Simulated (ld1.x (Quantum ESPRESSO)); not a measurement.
# Cutoff test, Ti, PAW

Ti, PAW, made with ld1.x (Quantum ESPRESSO) 7.5 (PBE, scalar-relativistic). Core [Ar], reference 3d2 4s2 4p0. Waves: 4s (bound): rcut 2.40, rcutus 2.95 bohr; 4s channel at 2.9 Ry: rcut 2.40, rcutus 2.95 bohr; 4p (bound, empty): rcut 3.60, rcutus 3.80 bohr; 4p channel at 0.65 Ry: rcut 3.60, rcutus 3.80 bohr; 3d (bound): rcut 2.85, rcutus 3.00 bohr; 3d channel at 1.65 Ry: rcut 2.85, rcutus 3.00 bohr. Local part: all-electron potential smoothed inside 2.75 bohr (lloc = -1). Core correction: a·sin(br)/r model core, default radius (ld1.x builds one for every PAW set, though the input has nlcc=.false.). Augmentation charge: BESSEL, radius 2.20 bohr.

The pseudo-atom Hamiltonian at the reference potential is diagonalised in spherical Bessel functions j_l(qr) that vanish at 20 bohr, with q² up to the cutoff. All-electron valence levels (Ry): 4s -0.3283, 4p -0.1078, 3d -0.3130.

Problem. How do the lowest levels (Ry) of each channel move with the cutoff, and are there ghosts?

Solution.

```json
{"cutoff (Ry)": "8", "s #1": "-0.3283", "s #2": "0.0015", "p #1": "-0.1077", "p #2": "0.0434", "d #1": "-0.3075", "f #1": "0.1040", "f #2": "0.2209", "Σ f·Δε (mRy)": "11.2"}
{"cutoff (Ry)": "10", "s #1": "-0.3283", "s #2": "0.0015", "p #1": "-0.1078", "p #2": "0.0434", "d #1": "-0.3124", "f #1": "0.1040", "f #2": "0.2209", "Σ f·Δε (mRy)": "1.4"}
{"cutoff (Ry)": "12", "s #1": "-0.3283", "s #2": "0.0015", "p #1": "-0.1078", "p #2": "0.0434", "d #1": "-0.3128", "f #1": "0.1040", "f #2": "0.2209", "Σ f·Δε (mRy)": "0.5"}
{"cutoff (Ry)": "15", "s #1": "-0.3283", "s #2": "0.0015", "p #1": "-0.1078", "p #2": "0.0434", "d #1": "-0.3129", "f #1": "0.1040", "f #2": "0.2209", "Σ f·Δε (mRy)": "0.4"}
{"cutoff (Ry)": "18", "s #1": "-0.3283", "s #2": "0.0015", "p #1": "-0.1078", "p #2": "0.0434", "d #1": "-0.3130", "f #1": "0.1040", "f #2": "0.2209", "Σ f·Δε (mRy)": "0.1"}
{"cutoff (Ry)": "400", "s #1": "-0.3283", "s #2": "0.0015", "p #1": "-0.1078", "p #2": "0.0434", "d #1": "-0.3130", "f #1": "0.1040", "f #2": "0.2209", "Σ f·Δε (mRy)": "0.0"}
```

Result: no extra level below or beside the all-electron valence levels (s, p, d, f tested); 10 mRy is reached at 10 Ry and 1 mRy at 12 Ry.

Its largest configuration-test error is -683 meV.

Time and hardware: the calculation behind this took 3.4 s (wall time) on one thread (processor not recorded).
